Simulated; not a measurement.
Values are calculated unless marked as measured or tabulated.
All-electron atom: Ac35+ in [Kr] 4d10 4f8. Level of theory: non-relativistic Kohn-Sham, PBE, spin-polarised, spherical densities, point nucleus; open shells are filled with parallel spins first (spin-orbit coupling, left out, can overturn this in heavy ions); relativity is left out, which matters for an element this heavy (a radial shooting solver on a logarithmic mesh with Libxc functionals).

X-ray form factor f0, the Fourier transform of the density (f0(0) = 54):

| sin(theta)/lambda (1/angstrom) | f0 (electrons) |
|---|---|
| 0.05 | 53.922 |
| 0.1 | 53.689 |
| 0.15 | 53.304 |
| 0.2 | 52.772 |
| 0.25 | 52.099 |
| 0.3 | 51.294 |
| 0.4 | 49.326 |
| 0.5 | 46.959 |
| 0.6 | 44.297 |
| 0.8 | 38.515 |
| 1 | 32.773 |
| 1.25 | 26.511 |
| 1.5 | 21.723 |
| 2 | 16.078 |

Timing: the run behind this took 0.15 s of wall time on one thread (processor not recorded).
